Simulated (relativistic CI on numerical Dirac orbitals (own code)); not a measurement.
Computed by Dirac-Coulomb-Breit CI, orbitals from a KLI potential per configuration, a model potential for QED, unscaled Slater integrals (own radial code, finite nucleus).

The strongest absorption lines from the ground level of an ion, among the configurations computed and to levels below about 176 eV (vacuum wavelength in Å, gf): 79.990 (1), 81.866 (0.57), 83.643 (0.43), 84.565 (0.22), 84.622 (0.21), 86.763 (0.36), 88.384 (0.22), 90.592 (0.12).

Q: Which ion is it?
A. Es XXVI
B. Lr XXX
C. Es XXIV
D. Bk XXIV

A: A. Es XXVI has 74 electrons and the ground level 5s2 5p6 5d6 3F_4; the strongest line goes to 5s2 5p6 5d5 5f 3G°_5. The pattern of lines fixes the number of electrons, and along that sequence the line energies rise steadily with the charge (about as its square where n changes within one kind of shell, about linearly where n is kept but much faster in heavy ions where fine structure, which grows about as Z⁴, sets the gap, and irregularly where shells cross), which fixes Z. Configurations outside the model, such as inner-shell arrays, can give stronger lines. At this charge energies of transitions that change n are usually good to better than 1 %, and those within a shell (Δn = 0) to a few per cent. Terms inside the open d or f shell come out 10 to 20 % too wide with unscaled integrals.

LS names give the leading component of a level, which can be under half, so a name can repeat, a term be missing and a line seem to break the LS rules.

The run behind this took 1.7 s (wall time) on one thread (processor not recorded).
